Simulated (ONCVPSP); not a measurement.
**tantalum (Ta): ONCV pseudisation with BLYP, scalar-relativistic reference atom.**

The input file (ONCVPSP 4.0.1):

```
# ATOM AND REFERENCE CONFIGURATION
# atsym  z   nc   nv     iexc    psfile
  Ta 73.00   10    3  -106131      upf
#
#   n    l    f
    1    0    2.00
    2    0    2.00
    2    1    6.00
    3    0    2.00
    3    1    6.00
    3    2   10.00
    4    0    2.00
    4    1    6.00
    4    2   10.00
    4    3   14.00
    5    0    2.00
    5    1    6.00
    5    2    2.00
#
# PSEUDOPOTENTIAL AND OPTIMIZATION
# lmax
    2
#
#   l,   rc,      ep,       ncon, nbas, qcut
    0    1.30    0.00    4    7    6.00
    1    1.25    0.00    5    9    7.20
    2    2.80    0.00    5   10    5.30
#
# LOCAL POTENTIAL
# lloc, lpopt,  rc(5),   dvloc0
    4    5    1.15    0.00
#
# VANDERBILT-KLEINMAN-BYLANDER PROJECTORs
# l, nproj, debl
    0    2    1.00
    1    2    3.10
    2    2    3.60
#
# MODEL CORE CHARGE
# icmod, fcfact, rcfact
    0    0.00    0.00
#
# LOG DERIVATIVE ANALYSIS
# epsh1, epsh2, depsh
   -5.00    5.00    0.04
#
# OUTPUT GRID
# rlmax, drl
    6.00    0.01
#
# TEST CONFIGURATIONS
# ncnf
    4
# nvcnf
#   n    l    f
    4
    5    0    2.00
    5    1    6.00
    5    2    3.00
    6    0    2.00
#
    4
    5    0    2.00
    5    1    6.00
    5    2    3.00
    6    0    1.00
#
    3
    5    0    2.00
    5    1    6.00
    5    2    3.00
#
    4
    5    0    2.00
    5    1    6.00
    5    2    3.50
    6    0    1.50
#
```

Command:

```bash
oncvpsp.x < Ta.dat > Ta.out
```

The program printed (shortened: citation, most of the input echo, consistency checks and plot data are left out):

```
[... start of the log left out ...]
   4   3 14.0000   -1.16543555
   5   0  2.0000   -2.94266044   -2.93911581    3.54D-03
   5   1  6.0000   -1.70759260   -1.70529458    2.30D-03
   5   2  3.0000   -0.38216070   -0.38296224   -8.02D-04
   6   0  1.0000   -0.42676614   -0.42707187   -3.06D-04

    Total energies and differences
      AE_ref= -1.56037651D+04  AE_tst= -1.56051853D+04  dif= -1.42D+00
      PS_ref= -5.58262190D+01  PS_tst= -5.72474623D+01  dif= -1.42D+00
      PSP excitation error=  1.12D-03

Test configuration 3

   n   l     f        eae           eps        diff
   1   0  2.0000-2476.71467238
   2   0  2.0000 -425.99751745
   2   1  6.0000 -373.37116009
   3   0  2.0000  -98.01963013
   3   1  6.0000  -82.37099163
   3   2 10.0000  -64.11834291
   4   0  2.0000  -20.42969081
   4   1  6.0000  -15.29706040
   4   2 10.0000   -8.73074017
   4   3 14.0000   -1.47501451
   5   0  2.0000   -3.25141589   -3.24933182    2.08D-03
   5   1  6.0000   -2.01541135   -2.01427490    1.14D-03
   5   2  3.0000   -0.67253932   -0.67358327   -1.04D-03

    Total energies and differences
      AE_ref= -1.56037651D+04  AE_tst= -1.56046321D+04  dif= -8.67D-01
      PS_ref= -5.58262190D+01  PS_tst= -5.66939724D+01  dif= -8.68D-01
      PSP excitation error=  7.83D-04

Test configuration 4

sratom123: lschfb convergence ERROR n,l,iter=   4   3   5
```

The run stopped because the all-electron bound-state solver failed for one shell.

The run took about 5.8 s on one core of a shared server CPU.
